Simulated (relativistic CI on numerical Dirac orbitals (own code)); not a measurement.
## Fl81+: q coefficients and field-shift factors

Calculated at this level of theory: Dirac-Coulomb-Breit CI, KLI orbitals optimised for each configuration, derivatives by finite differences, unscaled Slater integrals, QED left out (own radial code, finite nucleus).

Configuration list (outside the closed core [Ar] 3d10): 4s2 4p3, 4s2 4p2 4d, 4s 4p4, 4s2 4p 4d2, 4s2 4p2 4f, 4p5, 4s 4p3 4d, 4s2 4p 4f2. Levels of other configurations are missing.

With x = (α/α₀)² − 1 an excitation energy changes as ω = ω₀ + qx; K = 2q/ω₀ is the relative enhancement. Terms are leading LS components, so labels can repeat. The field-shift factor is F = δν/δ⟨r²⟩ for the transition from the lowest level.

Lowest level 4s2 4p3 2P°_3/2.

```csv
Level,ω₀ (cm⁻¹),q (cm⁻¹),K,F (GHz/fm²)
4s2 4p2 4d 2D_3/2,2504431,235400,0.188,696
4s2 4p2 4d 2D_5/2,4119068,1.835e+06,0.891,1170
4s2 4p2 4f 2F°_5/2,6743233,1.844e+06,0.547,1720
4s2 4p2 4f 2F°_7/2,7261812,2.298e+06,0.633,1980
4s2 4p3 4S°_3/2,8439600,1.537e+07,3.64,-34900
4s2 4p3 2D°_5/2,8511540,1.532e+07,3.6,-34800
4s2 4p3 2P°_1/2,8616942,1.535e+07,3.56,-34800
4s 4p4 4P_5/2,10269909,1.557e+07,3.03,-140000
4s 4p4 2S_1/2,10508882,1.556e+07,2.96,-136000
4s 4p4 2P_3/2,10515956,1.552e+07,2.95,-129000
4s2 4p2 4d 4F_5/2,10927117,1.558e+07,2.85,-34400
4s2 4p2 4d 4D_1/2,10945034,1.56e+07,2.85,-34600
4s2 4p2 4d 4F_3/2,10946844,1.559e+07,2.85,-36000
4s2 4p2 4d 2G_7/2,11008449,1.557e+07,2.83,-34000
4s2 4p2 4d 2D_5/2,11245635,1.557e+07,2.77,-35300
4s2 4p2 4d 2D_3/2,11290576,1.553e+07,2.75,-44100
4s2 4p2 4d 2P_1/2,11299198,1.555e+07,2.75,-39000
4s2 4p2 4d 4D_7/2,12413009,1.719e+07,2.77,-33600
4s2 4p2 4d 2G_9/2,12500594,1.715e+07,2.74,-33500
4s2 4p2 4d 2P_3/2,12533393,1.719e+07,2.74,-34000
4s2 4p2 4d 2F_5/2,12561944,1.719e+07,2.74,-33700
4s2 4p2 4d 4P_5/2,12697570,1.717e+07,2.7,-34600
4s 4p3 4d 4D°_5/2,12724337,1.584e+07,2.49,-141000
```

At this charge energies of transitions that change n are usually good to better than 1 %, and those within a shell (Δn = 0) to a few per cent.
